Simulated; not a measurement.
`F[SiH2]C#[C][GeH3]` and `F[SiH2]C#C[SiH2]Cl` differ in one atom or group.

PBE0-D4/def2-TZVP geometries, multiplicity 1.

Scalar relativity is left out up to krypton.

| property | `F[SiH2]C#[C][GeH3]` |
| --- | --- |
| LUMO energy (B3LYP/def2-TZVPP) / eV | -1.24 |
| HOMO energy (PBE0/def2-TZVPP) / eV | -8.30 |
| HOMO–LUMO gap (PBE0/def2-TZVPP) / eV | 7.24 |
| HOMO energy (B3LYP/def2-TZVPP) / eV | -8.05 |
| HOMO–LUMO gap (PBE/def2-TZVPP) / eV | 5.15 |
| size of the dipole moment (B3LYP/def2-TZVPP) / D | 1.90 |

(1) Give the same properties after the change, and the shifts. (An estimate is asked.)

Results:

(1) The calculation gave: 
```json
{"property": "LUMO energy (B3LYP/def2-TZVPP) / eV", "`F[SiH2]C#C[SiH2]Cl`": "-1.83", "shift": "-0.59"}
{"property": "HOMO energy (PBE0/def2-TZVPP) / eV", "`F[SiH2]C#C[SiH2]Cl`": "-8.60", "shift": "-0.30"}
{"property": "HOMO–LUMO gap (PBE0/def2-TZVPP) / eV", "`F[SiH2]C#C[SiH2]Cl`": "6.93", "shift": "-0.31"}
{"property": "HOMO energy (B3LYP/def2-TZVPP) / eV", "`F[SiH2]C#C[SiH2]Cl`": "-8.36", "shift": "-0.31"}
{"property": "HOMO–LUMO gap (PBE/def2-TZVPP) / eV", "`F[SiH2]C#C[SiH2]Cl`": "4.83", "shift": "-0.32"}
{"property": "size of the dipole moment (B3LYP/def2-TZVPP) / D", "`F[SiH2]C#C[SiH2]Cl`": "0.18", "shift": "-1.72"}
```

With PBE0 the HOMO falls by 0.30 eV and the LUMO falls by 0.62 eV, so the gap narrows by about 0.32 eV. PBE moves the HOMO by -0.28 eV and ωB97M-V by -0.30 eV. Dipoles are sizes alone; their direction can turn.

B3LYP here is the variant with VWN-RPA as its local correlation; programs differ in this.

Positive LUMOs are unbound, so they and the gaps depend on the basis.

Wall times of runs on species here (10 atoms): PBE0-D4/def2-TZVPP single point (2 runs), 5.5 to 8.5 s each; B97M-V/def2-TZVPP single point (2 runs), 9.5 to 16 s each; wB97M-V/def2-TZVPP single point (2 runs), 16 to 25 s each; PBE0-D4/def2-TZVP relaxation (2 runs), 31 to 65 s each; PBE0-D4/def2-TZVP vibrational analysis (2 runs), 4 to 9 min each. They ran on 2 to 4 threads of Intel Xeon Platinum 8259CL (where recorded). Some hosts were shared with other jobs. The program was a development build.
